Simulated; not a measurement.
These are the eigenvalues of the occupied orbitals of an atom or ion with whole-number occupations (eV). Calculated with a radial shooting solver on a logarithmic mesh with Libxc functionals: Dirac Kohn-Sham, PBE, spin-unpolarised, spherical densities, point nucleus.

1s1/2: -158555.1
2s1/2: -37437.76
2p1/2: -36557.51
2p3/2: -29940.31
3s1/2: -14842.45
3p1/2: -14521.05
3p3/2: -12720.01

Which element is it, and in what charge state? The configuration may be excited. Open shells, if any, fill j = l - 1/2 first.

Answer. Z = 102, nobelium, charge +86: No86+ in [Ne] 3s2 3p4. The list shows which subshells hold electrons but not how many an open one holds; the 1s level, -5826.8 hartree, gives Z - s = 108.0 by -(Z - s)^2/2, which with screening and relativity narrows Z to a few neighbours, and the depths of the outer levels then fix element, charge and occupations together.

Timing: the run behind this took 0.1 s on one thread of Arm Neoverse N1. The host was shared with other jobs, which can slow a run.
